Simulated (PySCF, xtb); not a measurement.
B(H)(Cl)2(HNMe2) (C2H8BCl2N), SMILES CNC.ClBCl (of its parts, which are bonded in the computed structure), neutral, multiplicity 1.

Harmonic wavenumbers (cm⁻¹) from GFN2-xTB (xtb) at its own minimum, in rising order: 83, 175, 196, 223, 238, 255, 313, 414, 447, 589, 620, 650, 946, 991, 1006, 1021, 1052, 1078, 1161, 1211, 1244, 1324, 1398, 1414, 1449, 1463, 1466, 1480, 2524, 3010, 3014, 3040, 3046, 3047, 3053, 3297.

Task: What does PBE0-D3(BJ)/def2-SVP (PySCF 2.14.0) give at its own minimum? (Estimate from the structure and the level; the computed values follow.)

Result: 95, 194, 218, 230, 254, 265, 343, 434, 495, 675, 729, 761, 943, 1028, 1034, 1065, 1072, 1146, 1195, 1255, 1307, 1409, 1420, 1442, 1465, 1469, 1475, 1494, 2571, 3078, 3082, 3189, 3194, 3208, 3214, 3505. Paired by order, the mean absolute difference is 56 cm⁻¹ and the zero-point energies are 68.5 and 71.4 kcal/mol.
